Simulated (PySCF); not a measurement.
Ge(vinyl)Me3: 4 charge schemes on one density

Compound: Ge(vinyl)Me3, C5H12Ge.
Z-matrix (Å and degrees, PBE0-D3(BJ)/def2-SVP geometry), rows numbered from 1:
```
Ge
C   1  1.9536
C   2  1.3365  1  123.81
H   2  1.0981  1  118.28  3  -179.58
H   3  1.0971  2  122.04  1     0.51
H   3  1.0964  2  122.37  1  -179.54
C   1  1.9567  2  108.99  3    67.58
H   7  1.1007  1  110.80  2  -179.01
H   7  1.1001  1  110.63  2    60.66
H   7  1.1003  1  110.34  2   -59.02
C   1  1.9566  2  109.29  3   -51.73
H  11  1.1004  1  110.72  2   177.65
H  11  1.1004  1  110.45  2    57.70
H  11  1.1000  1  110.59  2   -61.95
C   1  1.9550  2  108.92  3  -172.59
H  15  1.1005  1  110.90  2    59.59
H  15  1.1005  1  110.51  2   -60.47
H  15  1.1004  1  110.73  2   179.68
```

Density: PBE0/pcSseg-1 (pcSseg-2 on Ge) (PySCF); schemes: Mulliken, IAO, Hirshfeld and ESP-fitted. Isolated species at its PBE0-D3(BJ)/def2-SVP geometry (one conformer only). The calculation is non-relativistic, for germanium too.

Question: Which atoms carry the highest charge in the Mulliken, IAO, Hirshfeld and ESP-fitted schemes?

Answer: The schemes don't all agree: Mulliken H14 and H16 (+0.136); IAO Ge1 (+0.972); Hirshfeld Ge1 (+0.415); ESP-fitted Ge1 (+1.023).

Question: For which atoms does the sign change between the 4 schemes (beyond +0.03 e in one, beyond −0.03 e in another)?

Answer: For none.

Question: What partial charge does each atom carry?

Answer: In e:

| atom | environment | Mulliken | IAO | Hirshfeld | ESP-fitted |
| --- | --- | --- | --- | --- | --- |
| Ge1 | germanium bonded to 4 C | +0.126 | +0.972 | +0.415 | +1.023 |
| C2 | carbon bonded to C, Ge and H | -0.342 | -0.392 | -0.141 | -0.461 |
| C3 | carbon bonded to C and 2 H | -0.145 | -0.283 | -0.094 | -0.312 |
| H4 | hydrogen on C2 | +0.112 | +0.143 | +0.038 | +0.182 |
| H5 | hydrogen on C3 | +0.115 | +0.133 | +0.042 | +0.144 |
| H6 | hydrogen on C3 | +0.118 | +0.143 | +0.044 | +0.166 |
| C7 | carbon bonded to Ge and 3 H | -0.393 | -0.681 | -0.214 | -0.697 |
| H8 | hydrogen on C7 | +0.131 | +0.145 | +0.037 | +0.149 |
| H9 | hydrogen on C7 | +0.135 | +0.149 | +0.037 | +0.152 |
| H10 | hydrogen on C7 | +0.133 | +0.148 | +0.037 | +0.157 |
| C11 | carbon bonded to Ge and 3 H | -0.394 | -0.680 | -0.213 | -0.717 |
| H12 | hydrogen on C11 | +0.132 | +0.146 | +0.037 | +0.153 |
| H13 | hydrogen on C11 | +0.132 | +0.146 | +0.037 | +0.163 |
| H14 | hydrogen on C11 | +0.136 | +0.150 | +0.038 | +0.159 |
| C15 | carbon bonded to Ge and 3 H | -0.399 | -0.683 | -0.213 | -0.773 |
| H16 | hydrogen on C15 | +0.136 | +0.148 | +0.038 | +0.168 |
| H17 | hydrogen on C15 | +0.135 | +0.147 | +0.038 | +0.166 |
| H18 | hydrogen on C15 | +0.134 | +0.148 | +0.038 | +0.177 |

Mean size of the charges over all atoms: ESP-fitted 0.329 e, IAO 0.302 e, Mulliken 0.186 e, Hirshfeld 0.097 e. Each set sums to the total charge, 0, to within 0.001 e. The IAO scheme counts the electrons in orthogonalised intrinsic atomic orbitals, a minimal basis polarised so that it spans the occupied orbitals exactly.

Question: Sum the charges by element, for elements with more than one atom.

Answer: 
| element | atoms | Mulliken | IAO | Hirshfeld | ESP-fitted |
| --- | --- | --- | --- | --- | --- |
| C | 5 | -1.674 | -2.719 | -0.876 | -2.959 |
| H | 12 | +1.548 | +1.746 | +0.461 | +1.936 |

Question: How many electrons does the Mulliken scheme count on C11?

Answer: Z − q = 6 − (-0.394) = 6.394.

Question: How closely do the schemes follow one another over all atoms?

Answer: Correlation coefficient and root-mean-square difference: IAO with ESP-fitted 1.00, 0.035 e; IAO with Hirshfeld 0.99, 0.259 e; Hirshfeld with ESP-fitted 0.98, 0.289 e; Mulliken with ESP-fitted 0.88, 0.258 e; Mulliken with IAO 0.87, 0.234 e; Mulliken with Hirshfeld 0.79, 0.134 e.

The run behind these numbers computed NMR shieldings as well. The run took 64 s of wall time (with the writing of density and orbital grids) on an Arm Neoverse N1 with one thread, shared host, and the process peaked at 1.2 GiB of memory.
